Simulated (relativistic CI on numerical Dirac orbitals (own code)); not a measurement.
Radial Dirac CI calculation of Mt⁷⁵⁺.

Command:

```sh
python run_levels.py task.json out
```

Input:

```
atom Mt  Z=109  charge=75  electrons=34
nucleus A=277  rms_radius_fm=6.0196
hamiltonian dirac-coulomb  breit=on  qed=on  c_scale=1
orbitals kli  potential=per-configuration
slater_scale 1
correlation none
mixing on
grid step=0.0125 r_max=2
scf mixing=0.4 start=green max_iterations=150 tolerance=2e-08 node_fill=0.05
configurations
  [Ar] 3d10 4s2 4p4
  [Ar] 3d10 4s2 4p3 4d
  [Ar] 3d10 4s 4p5
  [Ar] 3d10 4s2 4p2 4d2
  [Ar] 3d10 4s2 4p3 4f
end
```

Output:

```
SCF 1: [Ar] 3d10 4s2 4p4
 iter      energy (Ha)   residual   last orbital (Ha)
    1    -38217.633266   9.21e+00   -303.92307
    2    -38418.854817   5.32e+00   -267.00798
    3    -38516.551162   2.16e-01   -222.65390
    4    -38516.777867   1.10e-01   -222.73038
    5    -38516.833024   1.16e-03   -222.01486
    6    -38516.832907   3.65e-05   -222.02121
    7    -38516.832903   7.23e-06   -222.02080
    8    -38516.832902   1.64e-07   -222.02085
    9    -38516.832902   1.04e-07   -222.02085
   10    -38516.832902   2.92e-10   -222.02085
SCF 2: [Ar] 3d10 4s2 4p3 4d
 iter      energy (Ha)   residual   last orbital (Ha)
    1    -38191.982533   9.22e+00   -290.97556
    2    -38394.283021   5.32e+00   -252.21103
    3    -38492.394968   2.18e-01   -206.27501
    4    -38492.633119   1.09e-01   -206.41822
    5    -38492.686864   1.18e-03   -205.67056
    6    -38492.686762   1.35e-04   -205.67659
    7    -38492.686748   6.58e-06   -205.67680
    8    -38492.686748   1.65e-07   -205.67685
    9    -38492.686748   1.10e-07   -205.67685
   10    -38492.686748   8.67e-11   -205.67685
SCF 3: [Ar] 3d10 4s 4p5
 iter      energy (Ha)   residual   last orbital (Ha)
    1    -38188.623693   9.22e+00   -303.92307
    2    -38390.534007   5.32e+00   -266.91383
    3    -38488.499279   2.15e-01   -222.48641
    4    -38488.721301   1.09e-01   -222.57380
    5    -38488.776194   1.22e-03   -221.85209
    6    -38488.776062   3.60e-05   -221.85938
    7    -38488.776057   6.55e-06   -221.85897
    8    -38488.776057   1.57e-07   -221.85901
      ... 12 steps not shown
SCF 5: [Ar] 3d10 4s2 4p3 4f
 iter      energy (Ha)   residual   last orbital (Ha)
    1    -38174.472085   9.21e+00   -282.26671
    2    -38378.514680   5.32e+00   -240.99925
    3    -38477.300179   2.23e-01   -193.04655
    4    -38477.569538   1.09e-01   -192.85537
    5    -38477.621778   1.67e-03   -192.06208
    6    -38477.621620   9.69e-05   -192.07960
    7    -38477.621626   3.44e-06   -192.07868
    8    -38477.621626   6.60e-08   -192.07869
    9    -38477.621626   4.42e-08   -192.07869
   10    -38477.621626   1.61e-10   -192.07869
orbital energies (Ha): 3s -531.5918  3p1/2 -515.5806  3p3/2 -430.3089  3d3/2 -406.3917  3d5/2 -391.0127  4s -259.2548  4p1/2 -251.9445  4p3/2 -222.0209
configuration averages (Ha): Dirac-Coulomb, Breit, QED
  4s2 4p4                     -38516.832902   67.097171   51.248750
  4s2 4p3 4d                  -38492.686748   66.897417   51.188743
  4s 4p5                      -38488.776057   67.109681   51.041251
  4s2 4p2 4d2                 -38468.336407   66.699645   51.128721
  4s2 4p3 4f                  -38477.621626   66.785404   51.181586
levels: no., configuration, term, J, E (cm-1), weight
   1 4s2 4p4                3P   2                0.0  0.67
   2 4s2 4p4                1S   0           123532.8  0.66
   3 4s2 4p3 4d             3D*  2          2318111.6  0.33
   4 4s2 4p3 4d             3P*  0          2363818.6  0.65
   5 4s2 4p3 4d             3D*  1          2378744.2  0.36
   6 4s2 4p3 4d             3F*  3          2379063.6  0.27
   7 4s2 4p3 4d             3F*  4          3522129.8  0.52
   8 4s2 4p3 4d             3D*  2          3601078.3  0.34
   9 4s2 4p3 4d             3D*  3          3745110.3  0.47
  10 4s2 4p3 4d             3D*  1          3803073.7  0.32
  11 4s2 4p2 4d2            3F   2          4670449.4  0.41
  12 4s2 4p2 4d2            3P   0          4811483.6  0.59
  13 4s2 4p2 4d2            3F   3          5922701.7  0.30
  14 4s2 4p2 4d2            1G   4          5945228.8  0.21
lowest total energy -38418.320350 Ha
end: converged
```
